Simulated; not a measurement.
`CO[SiH2][SiH2]Cl` + `C[Se][SiH2]O` → `CO[SiH2][Se]C` + `O[SiH2][SiH2]Cl`  (redistribution)

Program: an electronic-structure code. Geometries: PBE0-D4/def2-TZVP. ΔE: electronic, gas phase. CBS: MP2 limit from def2 TZ/QZ plus the TZ coupled-cluster correction, frozen cores. DFT in def2-TZVPP. For Se outer-core shells are correlated without core-valence functions, which leaves a few kJ/mol of doubt a bond. Scalar relativity is left out up to krypton. One conformer a species, not always the lowest.

```tsv
level	ΔE (kJ/mol)
PBE-D4	-7.4
ωB97X-V	-4.3
SCS-MP2/def2-TZVPP	-3.1
MP2/CBS(def2)	-5.2
```

(1) What does CCSD(T)/CBS give? (Estimate.)

Largest T1 diagnostic among the species: 0.011.

## Answers

(1) Computed: -4.8 kJ/mol. The listed levels differ from it by -2.6, 0.5, 1.7, -0.4 kJ/mol.

The D4 term adds −4.1 kJ/mol with B3LYP and −2.4 kJ/mol with PBE0; it sums over pairs of atoms, weighted by their polarisabilities, and B3LYP, whose exchange is more repulsive, gets the larger term. In def2-TZVPP, CCSD(T) changes the Hartree–Fock value by −6.6 kJ/mol (the triples alone add −1.4 kJ/mol) and MP2 changes it by −7.0 kJ/mol.

CCSD(T)/CBS has its own doubt, a few kJ/mol and more with outer-core shells, so smaller differences from it don't rank the levels.

B3LYP here is the variant with VWN-RPA as its local correlation; programs differ in this.

Wall-clock times of runs on species here (9 to 13 atoms): PBE0-D4/def2-TZVPP single point (4 runs), 2.5 to 4.3 s each on 2 to 4 threads, plus one NVIDIA H100 GPU for one of the runs; PBE0-D4/def2-TZVP vibrational analysis (2 runs), 93 s to 3.2 min each on 2 to 4 threads. They ran on various AMD EPYC and Arm Neoverse processors (where recorded). Some hosts and some GPUs were shared, so the times are rough. The program was a development build.
